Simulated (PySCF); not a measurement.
PySCF input (MN15/def2-TZVPD):

```python
from pyscf import gto, scf, dft

mol = gto.M(
    atom='''
    Ge   -0.13787901   -0.70653447   -0.11847276
    O     1.70995650   -0.50860189   -0.37761207
    Cl   -0.66448713    1.62851734    0.29063880
    H    -0.04865765   -0.97579602    1.49866258
    H     2.07741535   -0.03108058    0.37250271
    ''',
    basis='def2-tzvpd',
    charge=-1,
    spin=0,
    verbose=4,
)

mf = dft.RKS(mol, xc='mn15').density_fit(auxbasis='def2-universal-jkfit')
mf.grids.level = 4
mf.conv_tol = 1e-9
mf.max_cycle = 100
mf.max_memory = 1500
mf.kernel()
if not mf.converged:
    mf = mf.newton()
    mf.kernel(mf.make_rdm1())
mf.analyze()
```

Output:

```
PySCF version 2.14.0

[INPUT] verbose = 4
[INPUT] num. atoms = 5
[INPUT] num. electrons = 60
[INPUT] charge = -1
[INPUT] spin (= nelec alpha-beta = 2S) = 0
[INPUT] symmetry False subgroup None
[INPUT] Mole.unit = angstrom
[INPUT] Symbol           X                Y                Z      unit          X                Y                Z       unit  Magmom
[INPUT]  1 Ge    -0.137879010000  -0.706534470000  -0.118472760000 AA   -0.260553567226  -1.335156645865  -0.223881069621 Bohr   0.0
[INPUT]  2 O      1.709956500000  -0.508601890000  -0.377612070000 AA    3.231349469920  -0.961118278536  -0.713583393630 Bohr   0.0
[INPUT]  3 Cl    -0.664487130000   1.628517340000   0.290638800000 AA   -1.255698688998   3.077451761705   0.549227733172 Bohr   0.0
[INPUT]  4 H     -0.048657650000  -0.975796020000   1.498662580000 AA   -0.091949632365  -1.843987231241   2.832061829334 Bohr   0.0
[INPUT]  5 H      2.077415350000  -0.031080580000   0.372502710000 AA    3.925746058467  -0.058733783993   0.703928102558 Bohr   0.0

nuclear repulsion = 242.352539766508
number of shells = 58
number of NR pGTOs = 255
number of NR cGTOs = 158
basis = def2-tzvpd
ecp = {}

******** <class 'pyscf.df.df_jk.DFRKS'> ********
method = DFRKS
initial guess = minao
damping factor = 0
level_shift factor = 0
DIIS = <class 'pyscf.scf.diis.CDIIS'>
diis_start_cycle = 1
diis_space = 8
diis_damp = 0
SCF conv_tol = 1e-09
SCF conv_tol_grad = None
SCF max_cycles = 100
direct_scf = False
XC library pyscf.dft.libxc version 7.1.2
    S. Lehtola, C. Steigemann, M. J. T. Oliveira, and M. A. L. Marques,  SoftwareX 7, 1–5 (2018)
XC functionals = mn15
    H. S. Yu, X. He, S. L. Li, and D. G. Truhlar,  Chem. Sci. 7, 5032–5051 (2016)
    H. S. Yu, X. He, S. L. Li, and D. G. Truhlar,  Chem. Sci. 7, 5032–5051 (2016)
radial grids:
    Treutler-Ahlrichs [JCP 102, 346 (1995); DOI:10.1063/1.469408] (M4) radial grids

becke partition: Becke, JCP 88, 2547 (1988); DOI:10.1063/1.454033
pruning grids: <function nwchem_prune>
grids dens level: 4
symmetrized grids: False
atomic radii adjust function: <function treutler_atomic_radii_adjust>
small_rho_cutoff = 0
Set gradient conv threshold to 3.16228e-05
Initial guess from minao.
tot grids = 118552
******** <class 'pyscf.df.df.DF'> ********
auxbasis = def2-universal-jkfit
init E= -2612.97108857275
  HOMO = -0.224370335677065  LUMO = -0.0370236803251962  gap/eV = 5.09796
cycle= 1 E= -2613.73037108874  delta_E= -0.759  |g|= 1.24  |ddm|=  1.8
  HOMO = 0.0329254663097003  LUMO = 0.182320646760027  gap/eV = 4.06525
cycle= 2 E= -2613.36198149827  delta_E= 0.368  |g|= 1.93  |ddm|= 1.67
[...]
cycle= 11 E= -2613.93663244611  delta_E= -9.18e-10  |g|= 1.99e-05  |ddm|= 0.000492
  HOMO = -0.0672557050486944  LUMO = 0.168537721383507  gap/eV = 6.41627
Extra cycle  E= -2613.93663244612  delta_E= -1.23e-11  |g|= 2.4e-05  |ddm|= 0.000133
converged SCF energy = -2613.93663244612
**** SCF Summaries ****
Total Energy =                       -2613.936632446118892
Nuclear Repulsion Energy =             242.352539766508443
One-electron Energy =                -4130.508033345350668
Two-electron Energy =                 1274.218861132723305
Two-electron Coulomb Energy =         1391.144815096016373
DFT Exchange-Correlation Energy =     -116.925953963293068
HOMO-LUMO gap [eV] =                     6.416265947625106
**** MO energy ****
MO #1   energy= -396.01252712556   occ= 2
MO #2   energy= -100.111973420215  occ= 2
MO #3   energy= -48.5382217213189  occ= 2
MO #4   energy= -43.8042836656631  occ= 2
MO #5   energy= -43.8027264889919  occ= 2
MO #6   energy= -43.8009091261499  occ= 2
MO #7   energy= -18.6236457716962  occ= 2
MO #8   energy= -8.93484066193037  occ= 2
MO #9   energy= -6.95072267720219  occ= 2
MO #10  energy= -6.94605029885458  occ= 2
MO #11  energy= -6.94529575261036  occ= 2
MO #12  energy= -5.74511817810766  occ= 2
MO #13  energy= -4.14516694077892  occ= 2
MO #14  energy= -4.14063528941047  occ= 2
MO #15  energy= -4.13559389630765  occ= 2
MO #16  energy= -1.09455512712717  occ= 2
MO #17  energy= -1.09283995337319  occ= 2
MO #18  energy= -1.08847236844698  occ= 2
MO #19  energy= -1.08682150827849  occ= 2
MO #20  energy= -1.08452583810715  occ= 2
MO #21  energy= -0.825273660349346 occ= 2
MO #22  energy= -0.612458500598436 occ= 2
MO #23  energy= -0.37143180590347  occ= 2
MO #24  energy= -0.299953417135484 occ= 2
MO #25  energy= -0.205844950629421 occ= 2
MO #26  energy= -0.196450859227231 occ= 2
MO #27  energy= -0.161315587079343 occ= 2
MO #28  energy= -0.148043617431094 occ= 2
MO #29  energy= -0.143810853104735 occ= 2
MO #30  energy= -0.0672557050486944 occ= 2
MO #31  energy= 0.168537721383507  occ= 0
MO #32  energy= 0.174460060013186  occ= 0
MO #33  energy= 0.191597724327507  occ= 0
MO #34  energy= 0.207838309945661  occ= 0
MO #35  energy= 0.219700370568796  occ= 0
MO #36  energy= 0.225548496551205  occ= 0
MO #37  energy= 0.241123682528748  occ= 0
MO #38  energy= 0.251245774188324  occ= 0
MO #39  energy= 0.267089539112228  occ= 0
MO #40  energy= 0.273219359230371  occ= 0
MO #41  energy= 0.304095629589989  occ= 0
MO #42  energy= 0.310153006268634  occ= 0
MO #43  energy= 0.31188644882121   occ= 0
MO #44  energy= 0.341355815736941  occ= 0
MO #45  energy= 0.355587487862907  occ= 0
MO #46  energy= 0.359141202090454  occ= 0
MO #47  energy= 0.360406068666192  occ= 0
MO #48  energy= 0.375702657044208  occ= 0
MO #49  energy= 0.392468124510084  occ= 0
MO #50  energy= 0.403261589526742  occ= 0
MO #51  energy= 0.422460127223784  occ= 0
MO #52  energy= 0.42679574894146   occ= 0
MO #53  energy= 0.448655613573307  occ= 0
MO #54  energy= 0.456798028485196  occ= 0
MO #55  energy= 0.459554875159006  occ= 0
MO #56  energy= 0.489858940908427  occ= 0
MO #57  energy= 0.498907391717409  occ= 0
MO #58  energy= 0.501996462694928  occ= 0
MO #59  energy= 0.519236214557547  occ= 0
MO #60  energy= 0.567473126695436  occ= 0
MO #61  energy= 0.578688375498009  occ= 0
MO #62  energy= 0.593170879492498  occ= 0
MO #63  energy= 0.622587397874894  occ= 0
MO #64  energy= 0.632219750701981  occ= 0
MO #65  energy= 0.643768371107875  occ= 0
MO #66  energy= 0.66953450986319   occ= 0
MO #67  energy= 0.675190263165741  occ= 0
MO #68  energy= 0.705002167693267  occ= 0
MO #69  energy= 0.734721234030108  occ= 0
MO #70  energy= 0.758368170945147  occ= 0
MO #71  energy= 0.767568667399751  occ= 0
MO #72  energy= 0.781888001367606  occ= 0
MO #73  energy= 0.794544243086546  occ= 0
MO #74  energy= 0.822140423569183  occ= 0
MO #75  energy= 0.837733591235847  occ= 0
MO #76  energy= 0.859001123871833  occ= 0
MO #77  energy= 0.862314355434582  occ= 0
MO #78  energy= 0.874322065031059  occ= 0
MO #79  energy= 0.882161518699243  occ= 0
MO #80  energy= 0.89723858131147   occ= 0
MO #81  energy= 0.938269730977687  occ= 0
MO #82  energy= 0.951037233539939  occ= 0
MO #83  energy= 0.974123261304477  occ= 0
MO #84  energy= 1.02947271825551   occ= 0
MO #85  energy= 1.04443424966334   occ= 0
MO #86  energy= 1.1298239923952    occ= 0
MO #87  energy= 1.2213649427997    occ= 0
MO #88  energy= 1.23225294738156   occ= 0
MO #89  energy= 1.26152189039398   occ= 0
MO #90  energy= 1.28146032081221   occ= 0
MO #91  energy= 1.29868122147918   occ= 0
MO #92  energy= 1.33043615929872   occ= 0
MO #93  energy= 1.34494307538306   occ= 0
MO #94  energy= 1.35008137401811   occ= 0
MO #95  energy= 1.36716291999703   occ= 0
MO #96  energy= 1.41617988853347   occ= 0
MO #97  energy= 1.44960935409921   occ= 0
MO #98  energy= 1.52032502243144   occ= 0
MO #99  energy= 1.55358602723331   occ= 0
MO #100 energy= 1.63939500206623   occ= 0
MO #101 energy= 1.81400335370132   occ= 0
MO #102 energy= 1.89515330182027   occ= 0
MO #103 energy= 1.98806741467043   occ= 0
MO #104 energy= 1.99572154222075   occ= 0
MO #105 energy= 2.02671222172364   occ= 0
MO #106 energy= 2.11561506033      occ= 0
MO #107 energy= 2.15292467263377   occ= 0
```
